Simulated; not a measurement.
Ideal-gas functions of `[CH3][GeH]([Cl])[C]#N` at 600 K and 1 bar, from a frequency run at PBE0-D4/def2-TZVP.

Molar mass 150.12 g/mol, point group C1 (symmetry number 1), electronic degeneracy 1, moments of inertia 151.431, 245.242, 346.488 u Å². Harmonic wavenumbers (cm⁻¹, unscaled): 102, 127, 133, 163, 318, 339, 430, 484, 629, 668, 717, 827, 863, 1273, 1446, 1450, 2197, 2333, 3071, 3166, 3175.

Use S(trans) = R[1.5 ln M + 2.5 ln T − 1.1517]; rotational temperatures θ = 24.2544 K / I; S(rot) = R[ln(√π/σ · √(T³/θAθBθC)) + 1.5]; for each mode x = 1.438777 ν̃/T, S = R[x/(eˣ − 1) − ln(1 − e⁻ˣ)] and H = RT x/(eˣ − 1); 1 cm⁻¹ = 0.0119627 kJ/mol; R = 8.31446 J/(mol·K).

By hand: the entropy, in J/(mol·K).

Translation 185.9. Rotation: θ = 0.1602, 0.0989, 0.07 K, giving 125.3. Vibration, mode by mode: 20.04, 18.23, 17.85, 16.18, 10.77, 10.26, 8.42, 7.53, 5.64, 5.23, 4.76, 3.86, 3.61, 1.66, 1.19, 1.18, 0.27, 0.20, 0.04, 0.04, 0.04, in all 137.0. Electronic 0.0. Sum 448.2 J/(mol·K).

By hand: H − E and G − E in kJ/mol, counted from the electronic energy.

Zero-point energy ½ × 23911 × 0.0119627 = 143.0; thermal vibration 40.3; translation, rotation and pV give 4 RT = 20.0. H − E = 203.3 kJ/mol, and G − E = 203.3 − 600 × 448.2/1000 = -65.6 kJ/mol.

Vibration gives 31 % of the entropy, 56.1 J/(mol·K) of it from the modes under 150 cm⁻¹: soft modes count most, and the harmonic formula is weakest for them. The sum counts one conformer and one mirror image; others add a mixing term.

Wall-clock times of runs on this molecule (9 atoms): PBE0-D4/def2-TZVP relaxation, 21 s; PBE0-D4/def2-TZVP vibrational analysis, 2.5 min. They ran on 4 threads of Arm Neoverse V2. The hosts were shared, so the times are rough. The program was a development build.
